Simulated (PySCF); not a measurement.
A species of formula C4H8FNSi2 has this rotational fingerprint, computed with wB97X-D/def2-SVPD in PySCF (dipole) on a GFN2-xTB geometry, gas phase:

| Quantity | Value |
| --- | --- |
| Rotational constants | A = 1686, B = 1205, C = 848.5 MHz |
| Dipole components | \|μa\| = 4.83 D, \|μb\| = 1.14 D, \|μc\| = 1.69 D |
| Inertial defect | -123.51 u·Å² |
| κ | -0.15 |

Question: Which candidate fits, each taken in the one conformer that was computed?
A. `[CH3:1][C@@H:2]1[SiH2:3][C@H:4]([F:5])[Si@@H:6]1[C:7]#[N:8]` with C1–C2–Si3–C4 -138°, C2–Si3–C4–F5 136°, Si3–C4–Si6–C7 95°, C1–C2–Si6–C4 138°
B. `[CH3:1][C@@H:2]1[SiH2:3][C@@H:4]([F:5])[Si@H:6]1[C:7]#[N:8]` with C1–C2–Si3–C4 -111°, C2–Si3–C4–F5 -130°, Si3–C4–Si6–C7 -103°, C1–C2–Si6–C4 111°
C. `[N:1]#[C:2][Si@@H:3]1[CH2:4][CH2:5][CH2:6][Si@@H:7]1[F:8]` with C2–Si3–C4–C5 -145°, Si3–C4–C5–C6 51°, C4–C5–C6–Si7 -52°, C5–C6–Si7–F8 146°
D. `[N:1]#[C:2][C@@H:3]1[CH2:4][SiH2:5][SiH2:6][C@@H:7]1[F:8]` with C2–C3–C4–Si5 -174°, C3–C4–Si5–Si6 24°, C4–Si5–Si6–C7 3°, Si5–Si6–C7–F8 89°
E. `[CH:1]#[C:2][Si@@H:3]1[CH2:4][C@H:5]([F:6])[SiH2:7][NH:8]1` with C2–Si3–C4–C5 -89°, Si3–C4–C5–F6 85°, C4–C5–Si7–N8 23°, C5–Si7–N8–Si3 -3°
F. `[N:1]#[C:2][C@@H:3]1[SiH2:4][SiH2:5][CH2:6][C@@H:7]1[F:8]` with C2–C3–Si4–Si5 -154°, C3–Si4–Si5–C6 3°, Si4–Si5–C6–C7 25°, Si5–C6–C7–F8 64°

Answer: B. It is C[C@@H]1[SiH2][C@@H](F)[Si@H]1C#N, an asymmetric top, point group C1. The candidates at the same level (rigid rotor, commonest isotopes):

```tsv
SMILES	A (MHz)	B (MHz)	C (MHz)	μa (D)	μb (D)	μc (D)	Δ (u·Å²)	point group	rotor
C[C@@H]1[SiH2][C@H](F)[Si@@H]1C#N	1546	1371	909.1	3.34	2.61	2.81	-139.61	C1	asymmetric top
N#C[C@@H]1[SiH2][SiH2]C[C@@H]1F	2400	1133	906.3	4.58	0.02	2.45	-99.11	C1	asymmetric top
N#C[C@@H]1C[SiH2][SiH2][C@@H]1F	2287	1080	848.4	4.56	0.67	1.65	-93.44	C1	asymmetric top
C[C@@H]1[SiH2][C@@H](F)[Si@H]1C#N	1686	1205	848.5	4.83	1.14	1.69	-123.51	C1	asymmetric top
C#C[Si@@H]1C[C@H](F)[SiH2]N1	2083	1105	957.2	0.14	1.34	0.65	-171.91	C1	asymmetric top
N#C[Si@@H]1CCC[Si@@H]1F	1778	1167	817.8	3.98	3.15	1.75	-99.27	C1	asymmetric top
```

`N#C[Si@@H]1CCC[Si@@H]1F` has A 5 % too high; `C#C[Si@@H]1C[C@H](F)[SiH2]N1` has A 24 % too high; `N#C[C@@H]1C[SiH2][SiH2][C@@H]1F` has A 36 % too high; `C[C@@H]1[SiH2][C@H](F)[Si@@H]1C#N` has B 14 % too high; `N#C[C@@H]1[SiH2][SiH2]C[C@@H]1F` has A 42 % too high. No structure here is proved a minimum.

Cost: 6 timed runs behind this (TDDFT wB97X-D/def2-SVPD; inputs of 16 atoms) needed 59 s to 2.1 min of wall time each (median 82 s), on one thread of various Arm Neoverse and Intel Xeon processors (where recorded). Some hosts were shared, so the times are rough.
